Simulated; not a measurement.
Values are calculated unless marked as measured or tabulated.
Ts I, configuration [Rn] 5f14 6d(3/2: 4, 5/2: 6) 7s2 7p5 (a chosen configuration; the ground configuration is not known). Level of theory: Dirac Kohn-Sham, PBE, spin-unpolarised, spherical densities, finite nucleus; open shells fill j = l - 1/2 first; Fermi nuclear charge, rms radius 6.13 fm (estimated from 0.836 A^(1/3) + 0.57 fm) (a radial shooting solver on a logarithmic mesh with Libxc functionals).

Normalised radial functions P(r) = r R(r) (large component), r in bohr:

r,6d3/2,7p1/2,7p3/2
0.0004298,0.0000,0.0135,0.0003
0.0005919,0.0001,0.0170,0.0005
0.0008151,0.0001,0.0212,0.0008
0.001122,0.0002,0.0263,0.0015
0.001558,0.0004,0.0329,0.0026
0.002146,0.0007,0.0409,0.0045
0.002955,0.0014,0.0510,0.0076
0.00407,0.0028,0.0633,0.0127
0.005604,0.0055,0.0778,0.0206
0.007718,0.0111,0.0929,0.0321
0.01063,0.0221,0.1052,0.0473
0.01464,0.0430,0.1071,0.0641
0.02032,0.0813,0.0864,0.0763
0.02798,0.1408,0.0324,0.0709
0.03853,0.2173,-0.0525,0.0343
0.05307,0.2786,-0.1312,-0.0337
0.07308,0.2522,-0.1284,-0.0960
0.1006,0.0636,0.0063,-0.0803
0.1386,-0.2377,0.1746,0.0396
0.1909,-0.3752,0.1392,0.1389
0.2649,-0.0579,-0.1467,0.0337
0.3649,0.4503,-0.2550,-0.1693
0.5025,0.4479,0.0873,-0.1200
0.692,-0.2408,0.4004,0.1815
0.9529,-0.9133,0.1302,0.2833
1.312,-0.9793,-0.4681,-0.0242
1.807,-0.6038,-0.7822,-0.4429
2.489,-0.2352,-0.6548,-0.6328
3.455,-0.0542,-0.3429,-0.5402
4.758,-0.0071,-0.1168,-0.3203
6.552,-0.0004,-0.0237,-0.1318
9.023,0.0000,-0.0024,-0.0343

6d3/2: eigenvalue -33.500 eV, 3 radial nodes at r = 0.108, 0.274, 0.630 bohr, <r> = 1.31 bohr, 90 % of the charge inside 1.91 bohr. 7p1/2: eigenvalue -12.134 eV, 5 radial nodes at r = 0.0319, 0.0995, 0.227, 0.473, 1.02 bohr, <r> = 2.22 bohr, 90 % of the charge inside 3.25 bohr. 7p3/2: eigenvalue -4.551 eV, 5 radial nodes at r = 0.0458, 0.127, 0.279, 0.576, 1.29 bohr, <r> = 3.19 bohr, 90 % of the charge inside 4.80 bohr.

Time and hardware: the run behind this took 0.23 s of wall time on one thread (processor not recorded).
